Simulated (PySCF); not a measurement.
## ³¹P chemical shifts

PySCF 2.14 calculation with GFN2-xTB geometry and PBE0/pcSseg-1 with gauge-including orbitals; one computed conformer, averaged over atoms made equivalent by symmetry, fast rotation or ring inversion, in vacuum, non-relativistic.

Shieldings were converted by a linear fit to measured shifts: ³¹P (scatter 18.1 ppm rms vs H3PO4, solution or neat liquid). A few per cent of atoms miss by over 2 rms, more outside the fitted compound classes.

(1) Give the ³¹P shifts of `C1CPCCP1`.

(2) Match the shifts 35.3, -3.5, -53.0, -84.3 ppm to `C=P1(C)CCCCC1`, `CP1CCCCCC1`, `C=C(C)[P@](=O)(O)CCC`, `C[SiH2]P1CC=CC1`.

Results:

(1) 
```csv
compound,environment,δ (ppm)
C1CPCCP1,"phosphorus bonded to 2 C, H, in a 6-membered ring (×2)",-52.9
```

(2) 35.3: C=C(C)[P@](=O)(O)CCC (phosphorus bonded to 2 C, 2 O); -3.5: C=P1(C)CCCCC1 (phosphorus bonded to 4 C, in a 6-membered ring); -53.0: CP1CCCCCC1 (phosphorus bonded to 3 C, in a 7-membered ring); -84.3: C[SiH2]P1CC=CC1 (phosphorus bonded to 2 C, Si, in a 5-membered ring).

Timing: 5 timed runs behind this (PBE0/pcSseg-1 NMR shielding; inputs of 16 to 23 atoms) took 24 s to 2.6 min of wall time each (median 44 s), on one thread of Arm Neoverse V1 or Intel Xeon 6975P-C (where recorded). Some hosts were shared, so the times are rough.
